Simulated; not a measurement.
Molecule: C4H6GeO (charge 0, singlet). SMILES: [GeH3][c]1ccco1
Geometry: optimised at B3LYP-D3(BJ)/def2-TZVP.

Computed values are from the program. Correlated levels leave the core frozen unless marked. Open shells are spin-unrestricted. No spin-orbit coupling. Frozen are the shells of the preceding noble gas and the d and f shells that filled before the atom's block. Non-relativistic. Basis-set limits of correlation are two-point, X^-3; Hartree-Fock from the larger set.

The Hartree-Fock reference is unstable (checked in the largest basis), which strains HF and MP2. 

**Question.** What is the T1 diagnostic at CCSD/cc-pVQZ?

**Answer.** 0.013.

**Question.** What is the total energy at CCSD(T)/CBS(cc-pVTZ,cc-pVQZ)?

**Answer.** -2306.4611 Eh.

**Question.** What is the atomisation energy De at CCSD(T)/CBS(cc-pVTZ,cc-pVQZ)?

**Answer.** 1170.3 kcal/mol.

**Question.** What is the dipole moment at CCSD(T)/aug-cc-pVDZ?

**Answer.** 0.81 D.
